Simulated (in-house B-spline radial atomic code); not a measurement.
## Fm20+: [Xe] 4f14 5d10 6s2

Method: Dirac-Hartree-Fock, average of configuration, Fermi nucleus of rms radius 5.88517 fm. Calculated with a radial B-spline atomic code at the basis-set limit.

Effective charges: Z_r = [3n² - l(l+1)]/(2<r>) from the radius, Z_e = n√(-2ε) from the energy, and Slater's rules. Values are occupation-weighted means over j. An effective charge above Z reflects the relativistic contraction of the inner shells.

```csv
shell,electrons,ε (eV),<r> (bohr),Z_r,Z_e,Slater
1s,2,-143490,0.01201,124.95,102.69,99.70
2s,2,-28264,0.04947,121.30,91.16,95.85
2p,6,-23428,0.04713,106.08,82.99,95.85
3s,2,-7755.1,0.1293,104.43,71.62,88.75
3p,6,-6399.8,0.1344,93.04,65.06,88.75
3d,10,-5116.6,0.1247,84.20,58.18,78.85
4s,2,-2448.2,0.2785,86.18,53.66,72.25
4p,6,-1992.6,0.3004,76.57,48.41,72.25
4d,10,-1510.2,0.3127,67.15,42.14,60.85
4f,14,-1058.7,0.3026,59.48,35.28,49.45
5s,2,-910.46,0.5595,67.02,40.90,42.35
5p,6,-753,0.6188,58.98,37.20,42.35
5d,10,-573.12,0.691,49.93,32.45,28.85
6s,2,-430.93,1.026,52.61,33.77,24.35
```

The least bound orbital is 6s1/2 at -430.9 eV, and it is also the most diffuse (<r> = 1.026 bohr).

Spin-orbit splittings of the orbital energies (j = l + 1/2 above j = l - 1/2 when positive): 2p 5851 eV, 3p 1390 eV, 3d 265.1 eV, 4p 383.5 eV, 4d 68.61 eV, 4f 18.87 eV, 5p 105.1 eV, 5d 17.07 eV.

For the 1s electron the small component carries 15.5 % of the norm, the zero-frequency Breit interaction raises the level by 687.7 eV, self-energy by 496.5 eV, and vacuum polarisation lowers it by 141.1 eV.

The density falls to 0.001 bohr⁻³ at 1.959 bohr; Σ<r²> = 14.749 bohr² gives, by the non-relativistic formula and without the paramagnetism of open shells, a Langevin diamagnetic susceptibility of -11.68×10⁻⁶ cm³/mol.

Timing: a run of the calculation behind this needed 1.1 s on one thread (processor not recorded).
